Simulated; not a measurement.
# Relative stability

Two relaxed structures of CH$_{4}$B$_{2}$O, closed shell (PBE0-D4/def2-TZVP; forces vanish, vibrations not checked).

A:

B1  (-1.454, -1.323, 0.420)
O2  (-0.477, -0.439, 0.139)
B3  (0.455, 0.412, -0.131)
C4  (1.456, 1.325, -0.420)
H5  (-2.575, -0.915, 0.484)
H6  (-1.144, -2.463, 0.588)
H7  (1.243, 2.374, -0.584)
H8  (2.495, 1.029, -0.496)
(Å)

B:

```csv
atom,x (Å),y (Å),z (Å)
B1,-1.6288,-0.5783,0.3584
O2,-0.5032,-0.3546,-0.0025
B3,0.9374,-0.0827,-0.4663
C4,1.3449,1.2749,-0.4166
H5,-2.7227,-0.7999,0.7087
H6,1.4303,-1.1210,-0.7848
H7,0.7130,2.0928,-0.0807
H8,2.3417,1.5762,-0.7214
```

Computed with an electronic-structure code (basis: def2-TZVPP); correlated methods freeze the cores. B3LYP uses VWN-RPA correlation.

Task: Which structure is lower at CCSD(T), and by how much? (Judge from chemistry; the value comes from the calculation.)

Result: Computed: A, by 21.94 kcal/mol (electronic energy, against the other). By their contacts, A is CH₄B₂O ([BH2][O][B][CH2]) and B is CH₄B₂O ([BH][O][BH][CH2]).

All methods give the same order:

| method | E(B) − E(A) (kcal/mol) |
| --- | --- |
| PBE-D4 | 21.63 |
| r2SCAN-D4 | 23.75 |
| PBE0-D4 | 24.85 |
| B3LYP-D4 | 24.19 |
| wB97M-V | 24.28 |
| HF | 32.03 |
| MP2 | 21.10 |
| CCSD | 23.91 |
| CCSD(T) | 21.94 |

The T1 diagnostic stays at or below 0.020.

Labels in which every atom is bracketed show which atoms are joined, not bond orders.

For scale, one of the runs: CCSD(T)/def2-TZVPP, 180 basis functions, launched by `dft run in.yaml --threads 2 --pin off --events-out ev --progress --plain --max-ram 4352MiB`. The run took 13 s on 2 CPU threads of an Intel Xeon 6975P-C (shared host), with 2 GiB of host memory at its peak.
